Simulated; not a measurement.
Fractional charge and spin in the 6s shell of einsteinium: the spin-up occupation runs from 0 to 1 and the spin-down occupation from 0 to 1; the fullest corner is Es3+, [Xe] 4f14 5d10 5f(up 5, down 5) 6p6 6s(up 1, down 1). Method: scalar-relativistic Kohn-Sham, r2SCAN, spin-polarised, spherical densities, finite nucleus; meta-GGA in the generalised Kohn-Sham scheme; Fermi nuclear charge, rms radius of each element as measured or else 0.836 A^(1/3) + 0.57 fm; computed with a radial shooting solver on a logarithmic mesh with Libxc functionals. Energy (eV) minus the two flat planes that join the four corners (they meet along the diagonal where the two added fractions sum to one electron); zero is where a piecewise linear energy would lie.

down \ up       0     0.5       1
0           0.000  -1.859   0.000
0.5        -1.859   0.398  -1.775
1           0.000  -1.775   0.000

Corners above the fullest one (they belong to Es4+ and the next ion): (up 1, down 0) 95.165 eV, (up 0, down 1) 95.165 eV, (up 0, down 0) 206.47 eV. With half an added electron in each spin the energy lies 0.398 eV from the planes, and with half an added electron in spin up alone -1.859 eV. The planes are only a guide here: the flat-plane condition holds for ground states with one frontier orbital, while this shell lies below other occupied shells, so the corners above the fullest one are inner-hole states and not the ground states of those ions.

Time and hardware: 6 timed runs behind this took 0.42 to 0.46 s of wall time each (median 0.45 s), on one thread (processor not recorded).
